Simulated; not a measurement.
Abstraction of Cl: SnH2Cl2 + SiHCl2 → SnH2Cl + SiHCl3

Species: SnH2Cl2 `[Cl][SnH2][Cl]`, singlet; SiHCl2 `Cl[SiH]Cl`, doublet; SnH2Cl `[Cl][SnH2]`, doublet; SiHCl3 (trichlorosilane) `Cl[SiH](Cl)Cl`, singlet. A radical takes Cl: the energy is the difference in strength between the Sn–Cl bond broken and the Si–Cl bond made.

Shapes, held fixed at every level: PBE0-D4/def2-TZVP. Programs: an electronic-structure code. The zero-point and thermal change to 298 K, harmonic and unscaled (PBE0-D4/def2-TZVP), is 0.0 kJ/mol.

```csv
level,kind,ΔH(298 K) (kJ/mol),less CCSD(T)/def2-TZVPP,core time (sum over the molecules)
SPW92/def2-TZVPP,LDA,-81.7,-2.8,9.5 s
B3LYP-D4/def2-TZVPP,global hybrid,-78.1,+0.8,33 s
BHLYP-D4/def2-TZVPP,global hybrid,-78.4,+0.5,26 s
PBE0-D4/def2-TZVPP,global hybrid,-76.0,+2.9,25 s
r2SCAN0-D4/def2-TZVPP,global hybrid,-77.8,+1.1,43 s
wB97M-V/def2-TZVPP,range-separated hybrid,-88.4,-9.5,80 s
wB97X-V/def2-TZVPP,range-separated hybrid,-77.2,+1.7,59 s
CCSD(T)/def2-TZVPP,coupled cluster or CI,-78.9,0.0,2.4 min
```

The highest level, CCSD(T)/def2-TZVPP, gives ΔH(298 K) = -78.9 kJ/mol; the levels span -88.4 to -76.0. The column of differences is taken from that level and isn't an error. No measured value is set beside it here. Open shells run unrestricted. For atoms past krypton def2 sets carry core potentials with scalar relativity. Outer-core shells of Sn are correlated, in sets that cover them unevenly. Core time is wall time times threads, on shared x86 and Arm servers, and rough.

Time and hardware: 36 timed runs behind this (inputs of 4 to 5 atoms) needed 0.5 to 53 s of wall time each (median 3.7 s), on 2 to 4 threads of Arm Neoverse V2 (where recorded). For example: PBE0-D4/def2-TZVPP single point (4 runs), 1 to 4.4 s each; PBE0-D4/def2-TZVP vibrational analysis (4 runs), 9.5 to 53 s each. Each time covers all that its run computed. Some hosts were shared, so the times are rough. The program was a development build.
